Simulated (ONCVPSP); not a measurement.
# LDA (Perdew-Wang 92) ONCV dataset for Ta, scalar-relativistic all-electron reference.

Ta, optimised norm-conserving Vanderbilt (ONCV), made with ONCVPSP 4.0.1 (LDA (Perdew-Wang 92), scalar-relativistic). Core [Xe] 4f14, reference 5d3 6s2. Waves: 6s: rc 2.95 bohr, ncon 4, nbas 7, qcut 2.3 1/bohr, 2 projectors, debl 2.2 Ha; p scattering state at 0.15 Ha: rc 2.50 bohr, ncon 4, nbas 8, qcut 2.8 1/bohr, 1 projector; 5d: rc 2.80 bohr, ncon 5, nbas 10, qcut 6.4 1/bohr, 2 projectors, debl 2.1 Ha; f scattering state at 0.42 Ha: rc 2.30 bohr, ncon 4, nbas 8, qcut 5.1 1/bohr, 2 projectors, debl 1.6 Ha. Local part: polynomial inside 2.20 bohr (lpopt 5, dvloc0 3 Ha). Core correction: none.

All-electron outer shells of the reference configuration (LDA (PZ), scalar-relativistic, ld1.x):

```json
{"shell": "4f", "level (eV)": "-24.93", "outermost node (bohr)": "–", "outermost maximum (bohr)": "0.44"}
{"shell": "6s", "level (eV)": "-5.62", "outermost node (bohr)": "1.32", "outermost maximum (bohr)": "2.74"}
{"shell": "5d", "level (eV)": "-3.79", "outermost node (bohr)": "0.65", "outermost maximum (bohr)": "1.58"}
```

**Question.** Estimate the cutoffs (Ha) at which the residual kinetic energy of the hardest occupied pseudo-wave falls to 1 and 0.1 mHa per electron.

**Answer.** 12 Ha and 14 Ha. The cutoffs count occupied waves only; projector 2 of the f channel, the hardest unoccupied one, needs 59 Ha at the loose tolerance.

**Question.** Does the potential have ghost states?

**Answer.** No bound ghost flagged; GHOST(+) flagged for s at 78.4 eV, f at 533.1 eV.

**Question.** Which valence shell sets the plane-wave cutoff?

**Answer.** 5d: 12 Ha for 1 mHa per electron, against 3 Ha for 6s.

**Question.** Tests: 5d3 6s1; 5d3 6s0; 5d2 6s0; 5d3.5 6s1.5. Which has the largest error in its energy relative to the reference configuration, and how large is it?

**Answer.** 5d2 6s0, with +167 meV (all-electron minus pseudo) on +47.92 eV.

Cost: the ONCVPSP run behind this took 8.5 s (wall time) on one thread (processor not recorded). Launch command: `oncvpsp.x < Ta.dat > Ta.out`.
